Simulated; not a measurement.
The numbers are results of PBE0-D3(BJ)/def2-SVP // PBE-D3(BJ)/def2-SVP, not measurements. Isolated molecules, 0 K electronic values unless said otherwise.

Reference species: cubic cage (HSiO1.5)7(methylSiO1.5) (neutral, multiplicity 1).

```yaml
HOMO: -8.84 eV
dipole_moment: 1.20 D
HOMO–LUMO gap: 9.39 eV
```

Changed species: cubic cage (HSiO1.5)7(trifluoromethylSiO1.5) (Y = trifluoromethyl; the reference has Y = methyl).

### Question
What does the change do to the HOMO, dipole moment and HOMO–LUMO gap?

### Answer
the HOMO falls by 0.32 eV, to -9.16 eV; the dipole moment rises by 1.49 D, to 2.69 D; the HOMO–LUMO gap stays essentially unchanged.
